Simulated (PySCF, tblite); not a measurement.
C7H16N2.
Cartesian coordinates in Å at the GFN2-xTB level; atoms count from 1:
```xyz
25
C7H16N2 angstrom
C      2.832    1.266   -0.459
C      2.780   -0.064   -0.424
N      1.671   -0.843   -0.198
C      1.844   -2.212    0.230
N      0.492   -0.262    0.301
C     -0.418    0.152   -0.760
C     -1.686    0.763   -0.161
C     -2.406   -0.257    0.716
C     -2.605    1.266   -1.272
H      3.752    1.769   -0.690
H      1.978    1.898   -0.281
H      3.671   -0.645   -0.619
H      2.608   -2.689   -0.381
H      0.899   -2.734    0.089
H      2.131   -2.288    1.286
H      0.717    0.534    0.900
H     -0.672   -0.746   -1.330
H      0.048    0.869   -1.453
H     -1.393    1.616    0.463
H     -2.765   -1.086    0.111
H     -1.726   -0.648    1.467
H     -3.258    0.200    1.214
H     -2.099    2.007   -1.887
H     -2.911    0.440   -1.910
H     -3.497    1.721   -0.847
```

Level of theory: PBE0/pcSseg-1 in PySCF (dipole) on a GFN2-xTB geometry, gas phase.

Take the most abundant isotopes and a rigid rotor. The values belong to one conformer with, in the numbering `[CH2:1]=[CH:2][N:3]([CH3:4])[NH:5][CH2:6][CH:7]([CH3:8])[CH3:9]`, C1–C2–N3–C4 -160°, C2–N3–N5–C6 92°, N3–N5–C6–C7 179°, N5–C6–C7–C8 -60°.

Question: Give the principal moments of inertia and the rotational constants in MHz.

Answer: Ia = 187.99, Ib = 600.84, Ic = 720.75 u·Å²; 505379 MHz·u·Å²/I gives A = 2688, B = 841.1, C = 701.2 MHz.

Question: What kind of rotor is it?

Answer: An asymmetric top. Ray's parameter κ = (2B − A − C)/(A − C) = -0.859; −1 is the prolate and +1 the oblate limit.

Question: What does the inertial defect say?

Answer: Not planar: Δ = Ic − Ia − Ib = -68.08 u·Å². For a rigid frame Δ = −2 Σ m c², so Σ m c² = 34.04 u·Å² lies off the ab plane: 14.76 from hydrogen and 19.28 from heavier atoms. The atom farthest from that plane is 1.54 Å away.

Question: Which lines would a microwave search look for?

Answer: The dipole components are |μa| = 0.02 D, |μb| = 0.50 D, |μc| = 0.13 D. The squared components, which scale the intensities, stand as 0.00 : 1.00 : 0.07 (a : b : c). Some lines, for components of 0.1 D or more:

| type | branch | J(Ka,Kc) | MHz | lower level (cm⁻¹) |
| --- | --- | --- | --- | --- |
| b | R | 2(0,2) ← 1(1,1) | 1230 | 0.113 |
| c | Q | 2(1,2) ← 2(0,2) | 1715 | 0.154 |
| c | Q | 1(1,1) ← 1(0,1) | 1847 | 0.051 |
| b | Q | 2(1,1) ← 2(0,2) | 2135 | 0.154 |
| b | R | 1(1,1) ← 0(0,0) | 3390 | 0.000 |
| c | R | 1(1,0) ← 0(0,0) | 3530 | 0.000 |
| c | Q | 2(2,1) ← 2(1,1) | 5542 | 0.225 |
| b | Q | 2(2,0) ← 2(1,1) | 5549 | 0.225 |
| b | Q | 2(2,1) ← 2(1,2) | 5962 | 0.211 |
| b | Q | 3(2,2) ← 3(1,3) | 6176 | 0.358 |
| c | R | 3(1,2) ← 2(0,2) | 6967 | 0.154 |
| b | R | 2(2,1) ← 1(1,0) | 8766 | 0.118 |
| c | R | 2(2,0) ← 1(1,0) | 8774 | 0.118 |
| c | R | 2(2,1) ← 1(1,1) | 8906 | 0.113 |
| c | Q | 3(3,1) ← 3(2,1) | 9553 | 0.566 |
| b | Q | 3(3,0) ← 3(2,1) | 9553 | 0.566 |
| b | Q | 3(3,1) ← 3(2,2) | 9591 | 0.564 |
| c | R | 3(2,2) ← 2(1,2) | 10589 | 0.211 |
| b | R | 3(3,1) ← 2(2,0) | 14210 | 0.410 |
| c | R | 3(3,1) ← 2(2,1) | 14218 | 0.410 |
| b | R | 3(3,0) ← 2(2,1) | 14218 | 0.410 |

Question: Estimate the classical rotational partition function at 25 K, 100 K and 500 K.

Answer: Point group C1, symmetry number σ = 1; q = (√π/σ)·√((kT/h)³/(ABC)), k/h = 20836.6 MHz/K: 16700 at 25 K, 134000 at 100 K, 1500000 at 500 K.

Its GFN2-xTB frequencies are all real (lowest 33 cm⁻¹). These are rigid-rotor constants of the computed structure; measured ground-state constants (B0) also hold zero-point vibration. A rigid rotor knows nothing of inversion at nitrogen or internal rotation, which can split or shift real lines. Quadrupole hyperfine structure (14N) is left out.

Time: 62 s (grids of density and orbitals included); peak memory 1.1 GiB. Hardware: an Arm Neoverse V1 with one thread, shared host. This is the PBE0/pcSseg-1 job that gave the dipole, with the shieldings it also computed.
